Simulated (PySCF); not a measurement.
Chain-length series, n-germane amino/cyano (end groups after the name). Isolated molecules, 0 K electronic values unless said otherwise. One relaxed conformer stands for each flexible species; it need not be the lowest. Strings in code marks are SMILES.

Computed with PBE-D3(BJ)/def2-TZVP // PBE0-D3(BJ)/def2-SVP (PySCF). Excitations are Tamm–Dancoff values on a coarser integration grid. The basis has no diffuse functions, so Rydberg states are missing or too high.

| n | species | T1 excitation (TDA) (eV) |
|---|---|---|
| 2 | `N#[C][GeH2][GeH2][NH2]` | 4.78 |
| 3 | `[NH2][GeH2][GeH2][GeH2][C]#N` | 4.48 |
| 4 | `N#[C][GeH2][GeH2][GeH2][GeH2][NH2]` | 4.26 |
| 5 | `N#[C][GeH2][GeH2][GeH2][GeH2][GeH2][NH2]` | 4.10 |

Question: Fit the T1 excitation (TDA) to a + b/n by least squares and give the limit of the infinite chain.

Answer: a = 3.69 eV and b = 2.22 eV, with a largest residual of 0.05 eV. The limit a is a rough one, since such series level off at large n.
